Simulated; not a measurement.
Program: an electronic-structure code. Geometries: PBE0-D4/def2-TZVP. ΔE: electronic, gas phase. CCSD(T)/CBS adds triple-zeta CCSD(T) − MP2 to the extrapolated MP2 energy (def2 sets, frozen cores). Functionals use def2-TZVPP. def2 core potentials past Kr. For Sn outer-core shells are correlated without core-valence functions, which leaves a few kJ/mol of doubt a bond. Each species was taken in one conformer, which may not be the lowest.

Consider the redistribution: `F[Si](F)(Cl)O[SiH3]` + `O=C=[N][SnH3]` → `F[SiH](F)O[SiH3]` + `O=C=[N][SnH2][Cl]`.

Q: Is it downhill or uphill in electronic energy at CCSD(T)/CBS, and by how much? (Best estimate.)

A: the program gave: Nearly level: ΔE = -0.4 kcal/mol.

Q: What do these levels give: revPBE-D4, r2SCAN-D4, r2SCANh-D4, r2SCAN0-D4, BHLYP-D4, CAM-B3LYP-D4, B2PLYP, PBE, CAM-B3LYP, CCSD/def2-SVP, MP2/def2-TZVPP, CCSD/def2-TZVPP? (Best estimate.)

A: The calculation gave: revPBE-D4 0.8, r2SCAN-D4 1.2, r2SCANh-D4 1.3, r2SCAN0-D4 1.6, BHLYP-D4 0.2, CAM-B3LYP-D4 0.8, B2PLYP -0.1, PBE 0.2, CAM-B3LYP 0.5, CCSD/def2-SVP -0.2, MP2/def2-TZVPP 0.7, CCSD/def2-TZVPP 1.1 kcal/mol.

Largest T1 diagnostic among the species: 0.016.

In def2-TZVPP, CCSD(T) changes the Hartree–Fock value by +2.0 kcal/mol (the triples alone add −0.0 kcal/mol) and MP2 changes it by +1.6 kcal/mol. Leaving LDA and LC-ωPBE aside and taking each functional with its dispersion term where it has one, the values, not all of them listed here, spread over 3.1 kcal/mol, from BLYP-D4 to B97M-V. LDA lies +2.8 kcal/mol from PBE without D4.

Wall-clock times of runs on species here (7 to 9 atoms): revPBE-D4/def2-TZVPP single point (4 runs), 0.65 to 3.2 s each; BHLYP-D4/def2-TZVPP single point (4 runs), 1 to 3.8 s each; r2SCAN0-D4/def2-TZVPP single point (4 runs), 1.4 to 5.5 s each; PBE0-D4/def2-TZVP vibrational analysis (4 runs), 39 s to 2.7 min each. They ran on 4 threads of various Arm Neoverse and Intel Xeon processors (where recorded). Some hosts were shared, and the program was a development build.
